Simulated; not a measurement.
Reaction (formal loss of a carbene): `C[CH2][Al]([CH3])[CH3]` → `C[CH2][AlH][CH3]` + `[CH2]` (triplet)

Gas-phase electronic energies from the program, PBE0-D4/def2-TZVP geometries. CCSD(T)/CBS is the MP2 limit (def2-TZVPP, def2-QZVPP) plus CCSD(T) − MP2 in def2-TZVPP, frozen cores. This one scheme is used for every species. Functionals use def2-TZVPP. B3LYP here is the variant with VWN-RPA as its local correlation; programs differ in this. Triplets are unrestricted, without spin–orbit coupling. One conformer a species, not always the lowest.

```json
{"level": "revPBE-D4", "ΔE (eV)": "4.86"}
{"level": "B3LYP-D4", "ΔE (eV)": "4.88"}
{"level": "MP2/def2-TZVPP", "ΔE (eV)": "4.99"}
{"level": "MP2/CBS(def2)", "ΔE (eV)": "5.12"}
```

What does CCSD(T)/CBS give? (Best estimate.)

Computed: +4.97 eV. The listed levels differ from it by -0.11, -0.09, 0.02, 0.15 eV.

Largest T1 diagnostic among the species: 0.011.

At CCSD(T), def2-SVP lies −0.31 eV from the extrapolated value and def2-TZVPP −0.13 eV. From PBE to PBE0 (25 % exact exchange), in def2-TZVPP and without D4, ΔE moves by −0.09 eV. In def2-TZVPP, CCSD(T) changes the Hartree–Fock value by +1.48 eV (the triples alone add +0.12 eV) and MP2 changes it by +1.63 eV.

CCSD(T)/CBS has its own doubt, a few kJ/mol and more with outer-core shells, so smaller differences from it don't rank the levels.

Wall-clock times of runs on species here (3 to 16 atoms): revPBE-D4/def2-TZVPP single point (3 runs), 0.46 to 2.9 s each; PBE0-D4/def2-TZVP vibrational analysis (3 runs), 1.9 s to 4.8 min each. They ran on 2 to 4 threads of various AMD EPYC, Arm Neoverse and Intel Xeon processors. The hosts were shared, and the program was a development build.
